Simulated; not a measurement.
Cu(acac)(CNMe) (C7H10CuNO2). Total charge 0; triplet. Geometry r2SCAN-D4/def2-SVP, that of the neutral singlet; atoms count from 1.

Cartesian coordinates in Å:
```
Cu -0.149 0.605 -0.741
O -0.436 -1.310 -0.531
C -0.188 -1.956 0.535
C -0.485 -3.437 0.477
C 0.326 -1.409 1.731
C 0.649 -0.049 1.928
C 1.197 0.386 3.268
O 0.524 0.877 1.066
H -0.255 -3.962 1.413
H -1.549 -3.580 0.229
H 0.092 -3.887 -0.347
H 0.488 -2.092 2.568
H 1.265 -0.434 3.995
H 0.559 1.186 3.675
H 2.196 0.827 3.121
C -0.408 1.719 -2.110
N -0.574 2.456 -3.017
C -0.772 3.337 -4.094
H -0.534 4.371 -3.798
H -1.820 3.299 -4.430
H -0.124 3.055 -4.939
```

At PBE0-D4/def2-TZVP a singlet of charge 0 lies 3.20 eV below the triplet at the same geometry.

Estimate the Mulliken populations from the PBE0/def2-TZVP orbitals of the program.


```csv
atom,charge (e),spin (α − β),d electrons
Cu1,0.30,0.01,9.73
O2,-0.43,0.33,–
C3,0.31,0.36,–
C4,-0.38,-0.04,–
C5,-0.24,0.62,–
C6,0.31,0.36,–
C7,-0.38,-0.04,–
O8,-0.43,0.33,–
H9,0.10,0.00,–
H10,0.12,0.03,–
H11,0.12,0.03,–
H12,0.14,-0.03,–
H13,0.10,0.00,–
H14,0.12,0.03,–
H15,0.12,0.03,–
C16,-0.14,0.00,–
N17,0.02,0.00,–
C18,-0.27,0.00,–
H19,0.17,0.00,–
H20,0.17,0.00,–
H21,0.17,0.00,–
```
Mulliken values and Mayer orders depend strongly on the basis.

Where does the spin sit?

Summed by element: Cu 0.01, O 0.66, C 1.25, H 0.08, N 0.00, of 2 unpaired in all. Largest on single atoms: C5 0.62, C3 0.36, C6 0.36.

And the Mayer bond orders between bonded heavy atoms (over 0.3)?

Cu1–O2 0.48 (1.95 Å); Cu1–O8 0.48 (1.95 Å); Cu1–C16 0.89 (1.78 Å); O2–C3 1.36 (1.27 Å); C3–C4 1.01 (1.51 Å); C3–C5 1.22 (1.41 Å); C5–C6 1.22 (1.41 Å); C6–C7 1.01 (1.51 Å); C6–O8 1.36 (1.27 Å); C16–N17 2.33 (1.18 Å); N17–C18 0.94 (1.41 Å).
